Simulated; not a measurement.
All-electron atom: Bk III in [Rn] 5f9 (the NIST ground configuration). Calculated with a radial shooting solver on a logarithmic mesh with Libxc functionals: scalar-relativistic Kohn-Sham, PBEsol, spin-polarised, spherical densities, finite nucleus; open shells are filled with parallel spins first (spin-orbit coupling, left out, can overturn this in heavy ions); Fermi nuclear charge, rms radius 5.82 fm (estimated from 0.836 A^(1/3) + 0.57 fm).

Normalised radial functions P(r) = r R(r), r in bohr:

r	5d down	6p up	6p down
0.0009743	0.0000	0.0026	0.0025
0.001331	0.0001	0.0042	0.0041
0.001833	0.0002	0.0070	0.0068
0.002504	0.0004	0.0113	0.0110
0.003421	0.0009	0.0182	0.0178
0.004711	0.0021	0.0293	0.0286
0.006436	0.0046	0.0458	0.0447
0.008864	0.0105	0.0701	0.0685
0.01211	0.0227	0.1015	0.0992
0.01654	0.0477	0.1371	0.1340
0.02278	0.0971	0.1666	0.1628
0.03112	0.1817	0.1659	0.1621
0.04286	0.3121	0.1045	0.1021
0.05856	0.4572	-0.0274	-0.0268
0.08	0.5325	-0.1818	-0.1777
0.1102	0.3846	-0.2264	-0.2213
0.1505	-0.0629	-0.0413	-0.0403
0.2073	-0.6101	0.2595	0.2536
0.2831	-0.6988	0.2822	0.2756
0.3868	-0.0380	-0.1187	-0.1164
0.5327	0.9356	-0.4784	-0.4672
0.7278	1.3211	-0.2052	-0.1992
1.002	0.9514	0.4999	0.4896
1.369	0.4111	0.9053	0.8923
1.871	0.1055	0.7797	0.7831
2.576	0.0137	0.3999	0.4146
3.519	0.0008	0.1250	0.1357
4.846	0.0000	0.0201	0.0232
6.621	0.0000	0.0015	0.0018
9.045	0.0000	0.0000	0.0000

5d down: eigenvalue -133.64 eV, 2 radial nodes at r = 0.145, 0.392 bohr, <r> = 0.789 bohr, 90 % of the charge inside 1.15 bohr. 6p up: eigenvalue -38.678 eV, 4 radial nodes at r = 0.0554, 0.157, 0.359, 0.803 bohr, <r> = 1.66 bohr, 90 % of the charge inside 2.40 bohr. 6p down: eigenvalue -36.769 eV, 4 radial nodes at r = 0.0554, 0.157, 0.359, 0.803 bohr, <r> = 1.69 bohr, 90 % of the charge inside 2.44 bohr.

The calculation behind this took 0.4 s (wall time) on one thread (processor not recorded).
